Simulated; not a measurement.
The numbers below are computed, except where a source is named.
Sn II, configuration [Kr] 4d10 5s2 5p1 (the NIST ground configuration).

Level of theory: scalar-relativistic Kohn-Sham, r2SCAN, spin-unpolarised, spherical densities, finite nucleus; meta-GGA in the generalised Kohn-Sham scheme; Fermi nuclear charge, rms radius 4.6519 fm (a radial shooting solver on a logarithmic mesh with Libxc functionals).

Energy parts (eV):
| part | energy |
|---|---|
| total | -168101.766 |
| kinetic | 175511.493 |
| electron-nucleus | -406094.037 |
| Hartree | 66973.927 |
| exchange-correlation | -4493.149 |

Orbitals (lengths in bohr, moments of r in powers of bohr; r(max) is where P^2 peaks):
| orbital | occ. | eigenvalue (eV) | r(max) | <r^4> | <r^2> |
|---|---|---|---|---|---|
| 1s | 2 | -29075.22 | 0.01878 | 3.412e-06 | 0.001143 |
| 2s | 2 | -4411.744 | 0.1060 | 0.0005928 | 0.01856 |
| 2p | 6 | -3958.270 | 0.08496 | 0.0004272 | 0.01467 |
| 3s | 2 | -864.1731 | 0.3071 | 0.02625 | 0.1311 |
| 3p | 6 | -714.9026 | 0.3007 | 0.02786 | 0.1320 |
| 3d | 10 | -485.5692 | 0.2515 | 0.02552 | 0.1175 |
| 4s | 2 | -145.5810 | 0.7467 | 0.8633 | 0.7615 |
| 4p | 6 | -100.3205 | 0.7891 | 1.255 | 0.8989 |
| 4d | 10 | -34.6172 | 0.8860 | 3.767 | 1.424 |
| 5s | 2 | -18.1195 | 1.997 | 58.00 | 6.120 |
| 5p | 1 | -10.2287 | 2.417 | 141.9 | 9.398 |

The highest occupied level is 5p at -10.229 eV. For comparison, the ionisation energy in NIST's Atomic Spectra Database is 14.633 eV (measured). In exact Kohn-Sham theory the highest level is minus the ionisation energy, but local and semilocal functionals leave it too shallow, through self-interaction and a potential that decays too fast; potentials with the right tail come closer. The density falls to 0.001 e/bohr^3 at r = 4.22 bohr. Summed over all electrons, <r^2> = 45.15 bohr^2, which gives a Langevin (diamagnetic) susceptibility term of -35.8 x 10^-6 cm^3/mol.

Beside tabulated values, note that spin-unpolarised runs miss the spin-polarisation part of the exchange energy of open shells.

The calculation behind this took 0.16 s of wall time on one thread of Arm Neoverse N1. The host was shared with other jobs.
